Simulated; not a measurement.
# Molecular dynamics of AlCl₂H₄Si

Input:

```yaml
crystal:
  periodic: [false, false, false]
  atoms:
    - { symbol: Al, position_ang: [0.00026, 3.1e-05, -0.114877] }
    - { symbol: H, position_ang: [0.001776, -0.000235, 1.538603] }
    - { symbol: Cl, position_ang: [1.799716, 0.000143, -1.196583] }
    - { symbol: Cl, position_ang: [-1.801159, 0.000174, -1.193348] }
    - { symbol: Si, position_ang: [0.001085, -0.000226, 3.72726] }
    - { symbol: H, position_ang: [-0.766171, -1.192196, 4.1853] }
    - { symbol: H, position_ang: [1.414893, -0.066786, 4.191394] }
    - { symbol: H, position_ang: [-0.650401, 1.259095, 4.184448] }
magnetization:
  spin_polarized: true
  initial_magnetization: 1
basis:
  gaussian: { orbitals: "6-31G*" }
hamiltonian:
  xc: pbe0
  dispersion: d4
md:
  timestep: 0.5
  n_steps: 200
  ensemble: nve
  temperature: 300.0
  initial_velocities: maxwell_boltzmann
  seed: 4332
```

Run as:

```bash
$ dft run input.yaml --threads 2 --pin off --max-ram 3072MiB --backend cpu --events-out ev --progress --plain --runs-dir out
```

It starts at the highest image of a converged band. Of that band: A vibrational analysis at the climbing image gives 2 clearly imaginary modes (165i, 53i cm⁻¹): a point of higher order. A lower path may pass nearby, or the ends, which weren't checked, may share the extra mode.

Output, in part (one step line in 3, the closing report, with atoms numbered from 0):

```
md step     0: t =     0.00 fs  T =   300.0 K  F+E_penalty+E_count = -39570.18536163 eV  E_kin = 0.232668 eV  conserved = -39569.95269363 eV  (26 SCF iters)
md step     3: t =     1.50 fs  T =   267.7 K  F+E_penalty+E_count = -39570.16004795 eV  E_kin = 0.207618 eV  conserved = -39569.95242989 eV  (25 SCF iters)
md step     6: t =     3.00 fs  T =   209.1 K  F+E_penalty+E_count = -39570.11421268 eV  E_kin = 0.162137 eV  conserved = -39569.95207528 eV  (25 SCF iters)
md step     9: t =     4.50 fs  T =   183.7 K  F+E_penalty+E_count = -39570.09442685 eV  E_kin = 0.142441 eV  conserved = -39569.95198565 eV  (24 SCF iters)
md step    12: t =     6.00 fs  T =   207.1 K  F+E_penalty+E_count = -39570.11286271 eV  E_kin = 0.160637 eV  conserved = -39569.95222535 eV  (25 SCF iters)
md step    15: t =     7.50 fs  T =   238.6 K  F+E_penalty+E_count = -39570.13758728 eV  E_kin = 0.185013 eV  conserved = -39569.95257387 eV  (25 SCF iters)
md step    18: t =     9.00 fs  T =   223.0 K  F+E_penalty+E_count = -39570.12549335 eV  E_kin = 0.172942 eV  conserved = -39569.95255102 eV  (25 SCF iters)
md step    21: t =    10.50 fs  T =   169.7 K  F+E_penalty+E_count = -39570.08366790 eV  E_kin = 0.131627 eV  conserved = -39569.95204109 eV  (25 SCF iters)
md step    24: t =    12.00 fs  T =   158.7 K  F+E_penalty+E_count = -39570.07499517 eV  E_kin = 0.123097 eV  conserved = -39569.95189779 eV  (25 SCF iters)
md step    27: t =    13.50 fs  T =   210.9 K  F+E_penalty+E_count = -39570.11596338 eV  E_kin = 0.163547 eV  conserved = -39569.95241661 eV  (25 SCF iters)
md step    30: t =    15.00 fs  T =   247.1 K  F+E_penalty+E_count = -39570.14434478 eV  E_kin = 0.191671 eV  conserved = -39569.95267377 eV  (25 SCF iters)
md step    33: t =    16.50 fs  T =   222.0 K  F+E_penalty+E_count = -39570.12460658 eV  E_kin = 0.172207 eV  conserved = -39569.95240008 eV  (25 SCF iters)
md step    36: t =    18.00 fs  T =   176.0 K  F+E_penalty+E_count = -39570.08857052 eV  E_kin = 0.136508 eV  conserved = -39569.95206222 eV  (26 SCF iters)
md step    39: t =    19.50 fs  T =   165.7 K  F+E_penalty+E_count = -39570.08051436 eV  E_kin = 0.128511 eV  conserved = -39569.95200373 eV  (25 SCF iters)
md step    42: t =    21.00 fs  T =   201.4 K  F+E_penalty+E_count = -39570.10843760 eV  E_kin = 0.156168 eV  conserved = -39569.95226935 eV  (25 SCF iters)
md step    45: t =    22.50 fs  T =   237.9 K  F+E_penalty+E_count = -39570.13709304 eV  E_kin = 0.184474 eV  conserved = -39569.95261911 eV  (26 SCF iters)
md step    48: t =    24.00 fs  T =   220.4 K  F+E_penalty+E_count = -39570.12350142 eV  E_kin = 0.170932 eV  conserved = -39569.95256985 eV  (26 SCF iters)
md step    51: t =    25.50 fs  T =   163.0 K  F+E_penalty+E_count = -39570.07842628 eV  E_kin = 0.126385 eV  conserved = -39569.95204165 eV  (26 SCF iters)
md step    54: t =    27.00 fs  T =   148.9 K  F+E_penalty+E_count = -39570.06735400 eV  E_kin = 0.115450 eV  conserved = -39569.95190377 eV  (25 SCF iters)
md step    57: t =    28.50 fs  T =   199.0 K  F+E_penalty+E_count = -39570.10670945 eV  E_kin = 0.154306 eV  conserved = -39569.95240375 eV  (27 SCF iters)
md step    60: t =    30.00 fs  T =   236.4 K  F+E_penalty+E_count = -39570.13597827 eV  E_kin = 0.183332 eV  conserved = -39569.95264584 eV  (26 SCF iters)
md step    63: t =    31.50 fs  T =   217.0 K  F+E_penalty+E_count = -39570.12070837 eV  E_kin = 0.168318 eV  conserved = -39569.95239046 eV  (26 SCF iters)
md step    66: t =    33.00 fs  T =   177.9 K  F+E_penalty+E_count = -39570.09004146 eV  E_kin = 0.137967 eV  conserved = -39569.95207435 eV  (26 SCF iters)
md step    69: t =    34.50 fs  T =   171.7 K  F+E_penalty+E_count = -39570.08519942 eV  E_kin = 0.133180 eV  conserved = -39569.95201904 eV  (25 SCF iters)
md step    72: t =    36.00 fs  T =   208.1 K  F+E_penalty+E_count = -39570.11365751 eV  E_kin = 0.161383 eV  conserved = -39569.95227427 eV  (25 SCF iters)
md step    75: t =    37.50 fs  T =   243.7 K  F+E_penalty+E_count = -39570.14158275 eV  E_kin = 0.188965 eV  conserved = -39569.95261751 eV  (26 SCF iters)
md step    78: t =    39.00 fs  T =   224.7 K  F+E_penalty+E_count = -39570.12682546 eV  E_kin = 0.174243 eV  conserved = -39569.95258243 eV  (26 SCF iters)
md step    81: t =    40.50 fs  T =   162.9 K  F+E_penalty+E_count = -39570.07840757 eV  E_kin = 0.126334 eV  conserved = -39569.95207407 eV  (25 SCF iters)
md step    84: t =    42.00 fs  T =   139.0 K  F+E_penalty+E_count = -39570.05968775 eV  E_kin = 0.107769 eV  conserved = -39569.95191906 eV  (24 SCF iters)
md step    87: t =    43.50 fs  T =   176.6 K  F+E_penalty+E_count = -39570.08935103 eV  E_kin = 0.136967 eV  conserved = -39569.95238364 eV  (24 SCF iters)
md step    90: t =    45.00 fs  T =   204.8 K  F+E_penalty+E_count = -39570.11142841 eV  E_kin = 0.158810 eV  conserved = -39569.95261836 eV  (24 SCF iters)
md step    93: t =    46.50 fs  T =   181.1 K  F+E_penalty+E_count = -39570.09282369 eV  E_kin = 0.140454 eV  conserved = -39569.95236980 eV  (25 SCF iters)
md step    96: t =    48.00 fs  T =   141.8 K  F+E_penalty+E_count = -39570.06200815 eV  E_kin = 0.109958 eV  conserved = -39569.95205032 eV  (25 SCF iters)
md step    99: t =    49.50 fs  T =   139.9 K  F+E_penalty+E_count = -39570.06048105 eV  E_kin = 0.108496 eV  conserved = -39569.95198544 eV  (25 SCF iters)
md step   102: t =    51.00 fs  T =   186.4 K  F+E_penalty+E_count = -39570.09682379 eV  E_kin = 0.144585 eV  conserved = -39569.95223857 eV  (25 SCF iters)
md step   105: t =    52.50 fs  T =   238.2 K  F+E_penalty+E_count = -39570.13733218 eV  E_kin = 0.184734 eV  conserved = -39569.95259779 eV  (26 SCF iters)
md step   108: t =    54.00 fs  T =   238.4 K  F+E_penalty+E_count = -39570.13747050 eV  E_kin = 0.184871 eV  conserved = -39569.95259941 eV  (26 SCF iters)
md step   111: t =    55.50 fs  T =   191.9 K  F+E_penalty+E_count = -39570.10095805 eV  E_kin = 0.148821 eV  conserved = -39569.95213669 eV  (28 SCF iters)
md step   114: t =    57.00 fs  T =   171.6 K  F+E_penalty+E_count = -39570.08507011 eV  E_kin = 0.133079 eV  conserved = -39569.95199100 eV  (24 SCF iters)
md step   117: t =    58.50 fs  T =   200.1 K  F+E_penalty+E_count = -39570.10761939 eV  E_kin = 0.155216 eV  conserved = -39569.95240370 eV  (25 SCF iters)
md step   120: t =    60.00 fs  T =   215.0 K  F+E_penalty+E_count = -39570.11932907 eV  E_kin = 0.166740 eV  conserved = -39569.95258944 eV  (26 SCF iters)
md step   123: t =    61.50 fs  T =   182.1 K  F+E_penalty+E_count = -39570.09360534 eV  E_kin = 0.141264 eV  conserved = -39569.95234112 eV  (26 SCF iters)
md step   126: t =    63.00 fs  T =   138.1 K  F+E_penalty+E_count = -39570.05918100 eV  E_kin = 0.107133 eV  conserved = -39569.95204772 eV  (25 SCF iters)
md step   129: t =    64.50 fs  T =   131.9 K  F+E_penalty+E_count = -39570.05427811 eV  E_kin = 0.102283 eV  conserved = -39569.95199527 eV  (24 SCF iters)
md step   132: t =    66.00 fs  T =   172.2 K  F+E_penalty+E_count = -39570.08577931 eV  E_kin = 0.133547 eV  conserved = -39569.95223201 eV  (25 SCF iters)
md step   135: t =    67.50 fs  T =   218.7 K  F+E_penalty+E_count = -39570.12216404 eV  E_kin = 0.169607 eV  conserved = -39569.95255731 eV  (26 SCF iters)
md step   138: t =    69.00 fs  T =   220.3 K  F+E_penalty+E_count = -39570.12337224 eV  E_kin = 0.170831 eV  conserved = -39569.95254155 eV  (26 SCF iters)
md step   141: t =    70.50 fs  T =   184.5 K  F+E_penalty+E_count = -39570.09518365 eV  E_kin = 0.143078 eV  conserved = -39569.95210614 eV  (25 SCF iters)
md step   144: t =    72.00 fs  T =   179.7 K  F+E_penalty+E_count = -39570.09137661 eV  E_kin = 0.139383 eV  conserved = -39569.95199324 eV  (25 SCF iters)
md step   147: t =    73.50 fs  T =   223.1 K  F+E_penalty+E_count = -39570.12545384 eV  E_kin = 0.173043 eV  conserved = -39569.95241124 eV  (25 SCF iters)
md step   150: t =    75.00 fs  T =   250.3 K  F+E_penalty+E_count = -39570.14674366 eV  E_kin = 0.194127 eV  conserved = -39569.95261710 eV  (26 SCF iters)
md step   153: t =    76.50 fs  T =   224.1 K  F+E_penalty+E_count = -39570.12622947 eV  E_kin = 0.173839 eV  conserved = -39569.95239074 eV  (26 SCF iters)
md step   156: t =    78.00 fs  T =   178.2 K  F+E_penalty+E_count = -39570.09025450 eV  E_kin = 0.138172 eV  conserved = -39569.95208277 eV  (29 SCF iters)
md step   159: t =    79.50 fs  T =   163.9 K  F+E_penalty+E_count = -39570.07907771 eV  E_kin = 0.127087 eV  conserved = -39569.95199040 eV  (25 SCF iters)
md step   162: t =    81.00 fs  T =   197.0 K  F+E_penalty+E_count = -39570.10496611 eV  E_kin = 0.152769 eV  conserved = -39569.95219738 eV  (25 SCF iters)
md step   165: t =    82.50 fs  T =   242.5 K  F+E_penalty+E_count = -39570.14057202 eV  E_kin = 0.188049 eV  conserved = -39569.95252254 eV  (26 SCF iters)
md step   168: t =    84.00 fs  T =   249.6 K  F+E_penalty+E_count = -39570.14607816 eV  E_kin = 0.193547 eV  conserved = -39569.95253139 eV  (26 SCF iters)
md step   171: t =    85.50 fs  T =   221.7 K  F+E_penalty+E_count = -39570.12406218 eV  E_kin = 0.171935 eV  conserved = -39569.95212675 eV  (25 SCF iters)
md step   174: t =    87.00 fs  T =   222.0 K  F+E_penalty+E_count = -39570.12422655 eV  E_kin = 0.172202 eV  conserved = -39569.95202495 eV  (25 SCF iters)
md step   177: t =    88.50 fs  T =   265.7 K  F+E_penalty+E_count = -39570.15845978 eV  E_kin = 0.206030 eV  conserved = -39569.95242985 eV  (25 SCF iters)
md step   180: t =    90.00 fs  T =   290.1 K  F+E_penalty+E_count = -39570.17764353 eV  E_kin = 0.225021 eV  conserved = -39569.95262264 eV  (26 SCF iters)
md step   183: t =    91.50 fs  T =   260.7 K  F+E_penalty+E_count = -39570.15461494 eV  E_kin = 0.202217 eV  conserved = -39569.95239748 eV  (26 SCF iters)
md step   186: t =    93.00 fs  T =   211.1 K  F+E_penalty+E_count = -39570.11582258 eV  E_kin = 0.163721 eV  conserved = -39569.95210120 eV  (25 SCF iters)
md step   189: t =    94.50 fs  T =   191.0 K  F+E_penalty+E_count = -39570.10013206 eV  E_kin = 0.148108 eV  conserved = -39569.95202378 eV  (25 SCF iters)
md step   192: t =    96.00 fs  T =   213.6 K  F+E_penalty+E_count = -39570.11789877 eV  E_kin = 0.165662 eV  conserved = -39569.95223720 eV  (26 SCF iters)
md step   195: t =    97.50 fs  T =   243.2 K  F+E_penalty+E_count = -39570.14113190 eV  E_kin = 0.188588 eV  conserved = -39569.95254373 eV  (26 SCF iters)
md step   198: t =    99.00 fs  T =   232.3 K  F+E_penalty+E_count = -39570.13268869 eV  E_kin = 0.180179 eV  conserved = -39569.95250934 eV  (26 SCF iters)
md step   200: t =   100.00 fs  T =   204.6 K  F+E_penalty+E_count = -39570.11093288 eV  E_kin = 0.158713 eV  conserved = -39569.95221989 eV  (27 SCF iters)
Total energy: -39570.11096924 eV, -1454.1747565351 hartree
Atom 0 at     0.242766     0.160062    -0.134679 Å, force    -0.897334    -0.148779    -0.705343 eV/Å
Atom 1 at     0.478885     0.483426     1.367737 Å, force     0.048339     0.079236     0.336602 eV/Å
Atom 2 at     1.841782    -0.060519    -1.456559 Å, force     0.005107    -0.023494    -0.082024 eV/Å
Atom 3 at    -1.775944    -0.055791    -0.858553 Å, force     0.895091     0.082740     0.295762 eV/Å
Atom 4 at    -0.305420     0.005738     3.678347 Å, force     1.160365     0.743464     0.075380 eV/Å
Atom 5 at    -0.985062    -1.122734     3.103288 Å, force    -0.706959    -0.786261    -0.251455 eV/Å
Atom 6 at     1.080541    -0.390135     4.058730 Å, force     0.025443    -0.026767    -0.109197 eV/Å
Atom 7 at    -0.891852     0.681125     4.831560 Å, force    -0.530052     0.079861     0.440274 eV/Å
Dipole moment:     0.073024     0.068110     0.250163 e Å
```

All steps were run. The conserved energy stayed within 0.11 meV per atom of its start (net change 0.059 meV per atom), so the integration is sound. A run of 0.1 ps of so small a system gives no equilibrium averages.

Between its relaxed ends the band would form H2–Si5 and break Al1–H2. These pairs go: H2–Si5 2.19 → 2.49 Å, Al1–H2 1.65 → 1.55 Å. In the last frame they stand as before the step (other bonds may differ from the relaxed reactants and products). It ends as AlCl2H + H3Si. Pairs count as bonded within 1.25 times the sum of covalent radii (0.12 Å more for H–H).

Last frame:

```xyz
8
Properties=species:S:1:pos:R:3
Al 0.243 0.160 -0.135
H 0.479 0.483 1.368
Cl 1.842 -0.060 -1.457
Cl -1.776 -0.056 -0.859
Si -0.305 0.006 3.678
H -0.985 -1.123 3.103
H 1.081 -0.390 4.059
H -0.892 0.681 4.832
```

The run took 12 min on 2 threads of Intel(R) Xeon(R) Platinum 8375C CPU @ 2.90GHz (Ice Lake), with other jobs on the host, peak memory 0.28 GiB.
